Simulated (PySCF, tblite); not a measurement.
Isomers of C4H6O2Si. Computed with GFN2-xTB (tblite): harmonic, unscaled wavenumbers at the GFN2-xTB geometry, gas phase. This tight-binding method is rough: wavenumbers can miss measured ones by several per cent, in bad cases by 10 to 20. Modes of hydrogen on silicon can be 10 to 20 % off. One conformer each.

Electronic energies: PBE0/pcSseg-1 single points on the GFN2-xTB geometries (PySCF, gas phase).

```
              SMILES  electronic energy, lowest = 0 (kJ/mol)
    C#CC(=O)C[SiH2]O                                   142.9
    C#CC(=O)O[SiH2]C                                   105.7
   O=C=C(C=O)C[SiH3]                                   146.3
      O[SiH2]c1ccoc1                                     0.0
C=C1[SiH2][C@H]1OC=O                                   267.2
```

**Question.** How do GFN2-xTB zero-point energies change the relative energies?

**Answer.** 
```tsv
SMILES	ZPE (kJ/mol)	of it from modes above 1550 cm⁻¹	electronic (kJ/mol)	with ZPE, lowest = 0 (kJ/mol)	lowest mode (cm⁻¹)	rings
O[SiH2]c1ccoc1	232.2	115.3	0.0	0.0	38	1
C#CC(=O)O[SiH2]C	223.2	126.0	105.7	96.7	57	0
C#CC(=O)C[SiH2]O	222.9	127.9	142.9	133.6	49	0
O=C=C(C=O)C[SiH3]	219.8	117.3	146.3	133.9	46	0
C=C1[SiH2][C@H]1OC=O	225.2	120.8	267.2	260.2	19	1
```

The zero-point energies span 12.4 kJ/mol, from `O=C=C(C=O)C[SiH3]` to `O[SiH2]c1ccoc1`. The order is unchanged.

**Question.** And how do the electronic energies of GFN2-xTB itself compare?

**Answer.** `O[SiH2]c1ccoc1` 0.0; `C#CC(=O)O[SiH2]C` 138.7; `C#CC(=O)C[SiH2]O` 174.0; `O=C=C(C=O)C[SiH3]` 227.4; `C=C1[SiH2][C@H]1OC=O` 339.9 kJ/mol, lowest = 0. Against the energies above, taken from the same isomer `O[SiH2]c1ccoc1`, the largest difference is 81.1 kJ/mol.

**Question.** What do entropy and thermal enthalpy add at 298.15 K and 1 bar (rigid rotor, harmonic oscillator, one conformer each)?

**Answer.** 
```tsv
SMILES	point group	symmetry number	S (J/(mol K))	H − H(0) (kJ/mol)	ZPE + H − H(0) − TS (kJ/mol)
O[SiH2]c1ccoc1	C1	1	364.4	22.64	146.2
C#CC(=O)C[SiH2]O	C1	1	386.3	25.87	133.6
O=C=C(C=O)C[SiH3]	C1	1	391.3	25.95	129.1
```

Not tabulated: `C#CC(=O)O[SiH2]C` (point group not settled); `C=C1[SiH2][C@H]1OC=O` (lowest mode only 19 cm⁻¹).

Wall time of the runs with 13 atoms in the input: PBE0/pcSseg-1 NMR shielding in PySCF (5 runs), 18 to 41 s each. They ran on one thread of various Arm Neoverse processors. The hosts were shared, so the times are rough.
